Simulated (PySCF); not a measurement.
Level of theory: PBE-D3(BJ)/def2-TZVP // BP86-D3(BJ)/def2-SVP (PySCF). Isolated molecules, 0 K electronic values unless said otherwise. One relaxed conformer stands for a flexible species; it need not be the lowest. 

Reference species: [Mo(OH)5(CH3)] (neutral, multiplicity 1).

| Property | Value |
|---|---|
| mean distance from the central atom to its bonded neighbours | 1.970 Å |
| coordination number | 6 |

Changed species: [Mo(OH)6] (0 of 6 OH replaced by CH3; the reference has 1 of 6 OH replaced by CH3).

Task: Predict the effect on the mean distance from the central atom to its bonded neighbours and coordination number.

Result: the mean distance from the central atom to its bonded neighbours falls by 0.043 Å, to 1.927 Å; the coordination number hardly moves.
